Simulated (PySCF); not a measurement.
Species: Cu(IH)(CF3), C4H4CuF3N2 (singlet state).
Cartesian coordinates in Å at the PBE0-D3(BJ)/def2-SVP level; atoms count from 1:
```xyz
14
C4H4CuF3N2 angstrom
Cu     0.0025   -0.0186   -1.4741
C      0.0039   -0.0280    0.4339
N      0.4003   -1.0021    1.2819
C      0.2560   -0.6491    2.6054
C     -0.2576    0.6091    2.5999
N     -0.3975    0.9518    1.2733
H      0.7668   -1.8864    0.9535
H      0.5225   -1.3048    3.4290
H     -0.5285    1.2705    3.4175
H     -0.7582    1.8353    0.9366
C     -0.0060    0.0285   -3.4319
F     -1.0813   -0.5764   -4.0136
F      1.0708   -0.5672   -4.0213
F     -0.0133    1.2935   -3.9469
```

Computed, not measured: PBE0-D3(BJ)/def2-SVP geometry optimisation, gas phase in PySCF 2.14.0.

(1) Which atoms are bound to Cu1, and at what distances?

(2) What is the shape at Cu1?

(3) What are the other bond lengths?

(4) Give some angles away from the centre.

(5) What are the rotational constants (commonest isotopes, rigid rotor)?

Answers

(1) 2 atoms: C2 1.908 Å, C11 1.958 Å. The nearest atom not counted as bound is F14, at 2.80 Å.

(2) Linear: angle 178.9°. The Cu–C distances aren't all alike: 1.908 to 1.958 Å.

(3) C2–N3, C2–N6 1.351 Å; N3–C4, C5–N6 1.377 Å; C4–C5 1.359 Å; C11–F12, C11–F13, C11–F14 1.365 Å. (A selection.)

(4) Cu1–C2–N3 129.2°, Cu1–C2–N6 128.1°, N3–C2–N6 102.7°, C2–N3–C4 112.8°, N3–C4–C5 105.8°, Cu1–C11–F12 114.8°, Cu1–C11–F14 113.5°, F12–C11–F13 104.1°.

(5) A = 3547, B = 437.0, C = 417.3 MHz: a near-prolate asymmetric top.

Point group: near Cs, missed by 0.30 Å at most; the miss may be what the optimiser left on a soft mode. Charge 0, singlet. Stationary, but not proved a minimum.

Hardware: one thread, Intel Xeon at 2.50 GHz (x86_64), shared host with 64 logical CPUs at a one-minute load of 58. Cost: 7.0 min, 0.79 GiB resident at most. That covers the optimisation of the geometry.
